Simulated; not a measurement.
Species: the americium ion Am11+. Configuration: [Hg] 6p4 (not the ground configuration).

Calculated with a radial shooting solver on a logarithmic mesh with Libxc functionals: scalar-relativistic Kohn-Sham, PBE, spin-polarised, spherical densities, finite nucleus; open shells are filled with parallel spins first (spin-orbit coupling, left out, can overturn this in heavy ions); Fermi nuclear charge, rms radius 5.9048 fm.

Energy parts (eV):
part                       energy
total                  -825471.11
kinetic                 983093.04
electron-nucleus      -2084882.39
Hartree                 289724.03
exchange-correlation    -13405.79

Orbitals (lengths in bohr, moments of r in powers of bohr; <r^-3> diverges for s and p1/2; r(max) is where P^2 peaks):
orbital,occ.,eigenvalue (eV),<r^-3>,r(max),<r^2>
1s up,1,-125589.9,-,0.007663,0.0002390
1s down,1,-125589.8,-,0.007663,0.0002390
2s up,1,-23932.26,-,0.04596,0.003554
2s down,1,-23932.19,-,0.04596,0.003554
2p up,3,-19701.44,54500,0.03962,0.003231
2p down,3,-19701.33,54500,0.03962,0.003231
3s up,1,-6249.968,-,0.1303,0.02276
3s down,1,-6249.873,-,0.1303,0.02276
3p up,3,-5083.922,13390,0.1339,0.02471
3p down,3,-5083.818,13390,0.1339,0.02471
3d up,5,-4118.345,1444,0.1096,0.02063
3d down,5,-4118.246,1444,0.1096,0.02063
4s up,1,-1763.200,-,0.2896,0.1042
4s down,1,-1763.051,-,0.2896,0.1042
4p up,3,-1382.240,3587,0.3109,0.1225
4p down,3,-1382.084,3587,0.3109,0.1225
4d up,5,-1015.131,355.3,0.3136,0.1330
4d down,5,-1014.961,355.3,0.3136,0.1330
4f up,7,-632.8880,80.71,0.2704,0.1292
4f down,7,-632.7146,80.73,0.2704,0.1292
5s up,1,-539.9969,-,0.5949,0.4310
5s down,1,-539.6311,-,0.5950,0.4309
5p up,3,-418.2367,910.4,0.6603,0.5420
5p down,3,-417.8723,910.7,0.6605,0.5412
5d up,5,-292.9439,78.05,0.7351,0.7098
5d down,5,-292.4138,78.36,0.7350,0.7060
6s up,1,-211.5597,-,1.186,1.663
6s down,1,-209.3556,-,1.181,1.655
6p up,3,-172.8759,242.5,1.347,2.147
6p down,1,-170.4064,243.4,1.344,2.152

The highest occupied level is 6p down at -170.41 eV. The electron density at the nucleus is 8.754e+06 e/bohr^3 (large components only). Spin moment in Bohr magnetons: 2. Summed over all electrons, <r^2> = 27.61 bohr^2, which gives a Langevin (diamagnetic) susceptibility term of -21.9 x 10^-6 cm^3/mol. The spin density at the nucleus is -38.64 e/bohr^3 (1s -6.55, 2s 2.21, 3s 2.38, 4s 1.31, 5s 3.21, 6s -41.20). The density falls to 0.001 e/bohr^3 at r = 2.68 bohr.

Run time: the run behind this took 0.38 s of wall time on one thread (processor not recorded).
